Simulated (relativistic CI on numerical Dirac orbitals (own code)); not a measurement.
# Db LXX: sensitivity of the levels to the model

Base calculation: Dirac-Coulomb-Breit CI, orbitals from a KLI potential per configuration, a model potential for QED, unscaled Slater integrals.

Configuration list (outside the closed core [Ar] 3d10): 4s2 4p6, 4s2 4p5 4d, 4s2 4p5 4f, 4s 4p6 4d, 4s 4p6 4f, 4s2 4p5 5s, 4p6 4d 4f, 4s2 4p5 5p, 4s2 4p5 5d, 4s 4p6 5s, 4s2 4p5 5f, 4s2 4p5 5g, 4s 4p6 5p, 4p6 4f 5s, 4s 4p6 5d, 4s2 4p5 6s, 4s 4p6 5f, 4s2 4p5 6p, 4s 4p6 5g, 4s2 4p5 6d, 4s2 4p5 6f, 4p6 4d2, 4p5 4d3, 4p5 4d2 4f, 4p5 4d2 5s, 4p5 4d2 5p, 4p6 4f2, 4p5 4d 4f2, 4p5 4f3, 4p5 4f2 5s, 4p5 4f2 5p, 4p6 4d 5s, 4p5 4d 4f 5s, 4p5 4d 5s2, 4p5 4d 5s 5p. Double excitations out of closed p, d and f shells are left out; levels of such configurations are missing from the list, as are those of other unlisted configurations, and high levels can miss mixing partners. These lack a partner that the ground configuration has and come out too high: 4s2 4p5 5d, 4s2 4p5 5f, 4s2 4p5 5g, 4s2 4p5 6s, 4s2 4p5 6p.

The lowest level and the first level of each name with at least 55 % of one term (blank where a level has no safe partner in the second run):

```
           Level  Base (eV)  Shift (eV)
    4s2 4p6 1S_0       0.00        0.00
4s2 4p5 4d 3P°_0     263.98       +1.60
4s2 4p5 4d 3P°_1     274.16       +0.72
4s2 4p5 4d 3F°_4     390.06       +0.81
4s2 4p5 4d 3D°_3     403.03       -0.50
4s2 4p5 4d 1P°_1     432.29       -3.39
 4s2 4p5 4f 3D_1     708.48       +1.31
 4s2 4p5 4f 3D_2     718.38       +0.38
 4s2 4p5 4f 3G_5     751.26       +0.52
 4s2 4p5 4f 3F_4     762.64       -0.60
 4s2 4p5 4f 1D_2     763.32       -0.75
4s2 4p5 4d 3F°_2     907.24       +0.79
  4s 4p6 4d 3D_1    1126.97       +0.29
  4s 4p6 4d 3D_2    1132.82       -0.16
```

At this charge energies of transitions that change n are usually good to better than 1 %, and those within a shell (Δn = 0) to a few per cent.

Question: One thing was changed in a second run, which moved the levels as shown. Which?
A. valence Slater integrals scaled by 0.9
B. configuration mixing switched off
C. non-relativistic limit
D. QED terms removed
E. Breit term removed

Answer: A. Valence Slater integrals scaled by 0.9. Scaling acts on the splittings between terms and on the mixing, and leaves the fine structure of pure LS terms nearly alone; in jj coupling it moves the levels of one term differently.

LS names give the leading component of a level, which can be under half, so a name can repeat, a term be missing and a line seem to break the LS rules.

Two timed runs behind this took 2.9 s of wall time each, on one thread of Intel Xeon 6975P-C (Granite Rapids). The hosts were shared, so the times are rough.
